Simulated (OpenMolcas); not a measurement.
# Which level was it?

CH2ClNSi has 6 atoms, charge 0, and is taken as a singlet. As SMILES, `N#C[SiH2]Cl`. The shape is that of a PBE0-D4/def2-TZVP optimisation.

```xyz
6

N     0.7184   -2.1817    0.8714
C     0.4115   -1.1475    0.4684
Si   -0.0524    0.5213   -0.1672
Cl   -1.8908    0.3884   -1.0283
H     0.9519    0.9125   -1.1739
H    -0.0967    1.4430    0.9832
```

A calculation with OpenMolcas 26.06 gave:

- total energy: -843.4558 Eh
- dipole moment: 3.03 D
- HOMO energy: -8.20 eV
- LUMO energy: -2.23 eV
- HOMO–LUMO gap: 5.97 eV
- largest force: 2.469 eV/Å

Task: Which of these levels gave the numbers?
A. HF/STO-3G
B. BLYP/def2-SVPD
C. HF/def2-SVPD
D. PBE/def2-SVPD

Result: B. The others give -841.6632 Eh (HF/def2-SVPD), -843.0342 Eh (PBE/def2-SVPD), -832.5395 Eh (HF/STO-3G).

Time and hardware: 4 timed runs behind this (inputs of 6 atoms) needed 2.9 to 63 s of wall time each, on one thread of Intel Xeon Platinum 8259CL (Skylake/Cascade Lake). The hosts were shared with other jobs.
